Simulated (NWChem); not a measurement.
```tsv
	SMILES	formula	geometry optimised at
A	[SiH3][Mg][I]	MgSiH3I	PBE0/def2-SVP
B	[Cl][In]([OH])[Cl]	InHOCl2	PBE0/def2-SVP
C	[OH][Al]([Cl])[Cl]	AlHOCl2	PBE0/def2-SVP
D	[MgH][SiH3]	MgSiH4	PBE0/def2-SVP
```

Question: Rank by static isotropic polarisability, lowest first, as NWChem gives it at PBE0/def2-SVPD; def2 core potentials past Kr. Flexible species stand in one conformer each, which need not be the lowest.

Answer: C (53.3 bohr³), B (66.5 bohr³), D (68.5 bohr³), A (103.6 bohr³)
